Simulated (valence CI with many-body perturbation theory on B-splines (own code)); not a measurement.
Questions on Ra VII

Calculated by configuration interaction combined with many-body perturbation theory (CI+MBPT): four valence electrons over a frozen Dirac-Fock core [Xe] 4f14 5d10, a basis of 11 s, 11 p, 9 d, 7 f, 5 g, 2 h, 1 i functions for each j, with the one-electron correlation potential Σ1 (screened to all orders), the two-electron term Σ2, the three-electron term Σ3, Breit, model QED; selected single and double excitations, second order for the rest, scaled by the run's own slope (own B-spline code, finite nucleus).

With an open or low-lying f shell, different configurations can be misplaced against each other by up to about 5,000 cm⁻¹. No measured levels were compared; by estimate levels hold to about 250 cm⁻¹ or 0.2 % of their energy and the worst to 1 %, as in measured heavy ions of charge 2 to 7; those with d or f electrons hold less well. Core correlation moves these levels by up to 16000 cm⁻¹, and in measured spectra 5 to 20 % of such shifts remained as error; rates that hang on mixing are uncertain with them. The list stops below the first excitations out of the core.

Levels are named by their leading jj configuration (3d3/2^4 stands for four electrons in 3d with j = 3/2), which in mixed levels can hold well under half, so a name can repeat and another be missing.

Rates and lifetimes use the calculated energies. Strong lines usually hold to 10 to 20 %, long lifetimes can be off by a factor of two.

What is the ground level?

(6s^2 6p1/2^2) J=0, composition 74 % 6s²6p² ³P + 24 % 6s²6p² ¹S.

How well does LS coupling describe the low levels?

Among the lowest 20 levels the leading LS term, summed over configurations, holds 61 % on average. For single configurations the figures are 57 % in LS and 86 % in jj coupling. Terms mix most in the J = 2 level at 248350 cm⁻¹, where the leading one holds 38 %.

What is the ionisation energy?

84.014 eV; NIST lists 82 ± 2 eV (theoretical).

Where does the other parity begin?

At (6s 6p1/2^2 6p3/2) J=2, 175140 cm⁻¹.

Name the longest-lived excited levels whose lifetime is computed, and their main decay.

(6s^2 6p1/2 6p3/2) J=2 at 58704 cm⁻¹ lives 8.35 ms, mostly by E2 to (6s^2 6p1/2^2) J=0; (5f7/2 6s^2 6p3/2) J=5 at 259020 cm⁻¹ lives 540 μs, mostly by M1 to (5f7/2 6s^2 6p1/2) J=4; (6s^2 6p1/2 6p3/2) J=1 at 52460 cm⁻¹ lives 522 μs, mostly by M1 to (6s^2 6p1/2^2) J=0.

Time and hardware: the calculation behind this took 7 min on one thread of Intel Xeon at 2.3 GHz. The host was shared, so the time is rough.
